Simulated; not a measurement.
Tl II, configuration [Xe] 4f14 5d10 6s1.75 7s0.25 (fractional occupations, a model configuration). Calculated with a radial shooting solver on a logarithmic mesh with Libxc functionals: Dirac Kohn-Sham, exchange-only LDA, spin-unpolarised, spherical densities, finite nucleus; Fermi nuclear charge, rms radius 5.4759 fm.

Spin-orbit splittings of the eigenvalues, e(l+1/2) - e(l-1/2), with zeta = 2 splitting/(2l+1) and mean radii in bohr:

shell  occ.  splitting (eV)  zeta (eV)  <r> j=l-1/2  <r> j=l+1/2
2p        6            2063       1375      0.05591      0.06470
3p        6           458.5      305.7       0.1675       0.1836
3d       10           98.02      39.21       0.1596       0.1644
4p        6           111.7      74.48       0.3933       0.4279
4d       10           20.85      8.339       0.4336       0.4448
4f       14           4.600      1.314       0.4647       0.4713
5p        6           20.41      13.61       0.9409        1.036
5d       10           2.220     0.8882        1.354        1.410

Run time: the calculation behind this took 0.15 s (wall time) on one thread (processor not recorded).
